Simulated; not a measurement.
Stretching the Sn1–O2 bond in SnO (multiplicity 1 held). Energies count from the point at 1.832 Å.


Restricted levels (R-, RO-) in cc, def2 and unpolarised 6-31G sets keep to the state of the molecule at rest. Unrestricted levels (U-) break spin symmetry where that is lower. Active spaces are followed from rest. Of the coupled-cluster curves, these end over 12 kcal/mol above U-CCSD(T), on another limit or by the restricted method's failure: R-CCSDT(Q)/def2-SVP. Levels need not reach the same state.

Frozen-core correlation. Filled d and f shells under p-block atoms count as core.

Programs: an electronic-structure code with Gaussian orbitals.  In def2 rows elements past Kr take small-core potentials, without spin–orbit coupling.

Energies in eV.

| R (Å) | U-MP2/def2-SVP | R-CCSDT(Q)/def2-SVP | SC-NEVPT2 on CASSCF(10,8)/def2-SVP | FIC-NEVPT4(SD) on CASSCF(10,8)/def2-SVP | FIC-MRCISD+Q on CASSCF(10,8)/def2-SVP |
|---|---|---|---|---|---|
| 1.465 | 4.21 | 5.83 | 5.75 | 5.75 | 5.74 |
| 1.649 | -0.41 | 1.24 | 1.19 | 1.19 | 1.18 |
| 1.832 | 0.00 | 0.00 | 0.00 | 0.00 | 0.00 |
| 2.015 | 0.38 | 0.14 | 0.20 | 0.19 | 0.21 |
| 2.198 | 0.91 | 0.66 | ? | 0.88 | 0.92 |
| 2.473 | 2.17 | -3.10 | ? | 2.04 | 2.10 |
| 2.748 | 3.33 | 6.40 | 3.11 | 3.02 | 3.09 |
| 3.206 | 3.54 | 7.18 | 4.19 | 4.03 | 4.09 |
| 3.663 | 3.62 | 7.64 | 4.62 | 4.45 | 4.50 |
| 4.213 | 3.68 | 7.88 | 4.76 | 4.63 | 4.68 |
| 4.946 | 3.71 | 7.96 | 4.80 | 4.66 | 4.72 |
| 5.862 | 3.72 | 7.97 | 4.81 | 4.68 | 4.73 |
| 7.327 | 3.73 | 7.97 | 4.81 | 4.68 | 4.73 |

Task: Some entries are withheld; supply them.

Result: 
- 2.198, SC-NEVPT2 on CASSCF(10,8)/def2-SVP: 0.89
- 2.473, SC-NEVPT2 on CASSCF(10,8)/def2-SVP: 2.08

Doubts at one or more of the structures used: a spin-contaminated determinant (U-MP2/def2-SVP); a restricted determinant that unrestricted orbitals would lower (R-CCSDT(Q)/def2-SVP); T1 above 0.05 (R-CCSDT(Q)/def2-SVP).
